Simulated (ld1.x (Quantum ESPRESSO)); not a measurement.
# Fe: PAW pseudisation with PBE, fully relativistic reference atom.

| Quantity | Value |
| --- | --- |
| Element | Fe (Z = 26) |
| Generator | ld1.x (Quantum ESPRESSO) 7.5 |
| Type | PAW |
| Functional | PBE |
| Relativity | fully relativistic |
| Frozen core | [Ar] |
| Valence charge | 8 |
| Reference configuration | 3d6 4s1.5 4p0.5 |
| Partial waves | 4s (bound): rcut 0.80, rcutus 0.95 bohr; 4s channel at -0.1 Ry: rcut 0.80, rcutus 0.95 bohr; 4p (bound): rcut 3.00, rcutus 3.55 bohr; 4p channel at 1.05 Ry: rcut 3.00, rcutus 3.55 bohr; 3d (bound): rcut 0.80, rcutus 1.00 bohr; 3d channel at 0.1 Ry: rcut 0.80, rcutus 1.00 bohr |
| Local potential | all-electron potential smoothed inside 3.45 bohr (lloc = -1) |
| Core correction | Bessel-smoothed model core inside 0.50 bohr |
| Augmentation charge | PSQ, inside the norm-conserving radii |

Open shells are filled in proportion to 2j + 1 (rel_dist='average').

All-electron outer shells of the reference configuration (PBE, scalar-relativistic, ld1.x):

```csv
shell,level (eV),outermost node (bohr),outermost maximum (bohr)
3s,-94.93,0.33,0.70
3p,-60.96,0.30,0.72
3d,-8.39,–,0.71
4s,-5.86,1.00,2.38
4p,-1.75,1.10,3.25
```

(1) Is a potential produced?

Results:

(1) No. ld1.x (Quantum ESPRESSO) 7.5 stopped with "new_paw_hamiltonian: negative rho": the spherical valence density built from the smooth waves and the augmentation charge turned negative at some radius. The 4s radius of 0.95 bohr lies inside the outermost node of the all-electron wave at 1.00 bohr.

The calculation behind this lasted 0.21 s of wall time on one thread (processor not recorded).
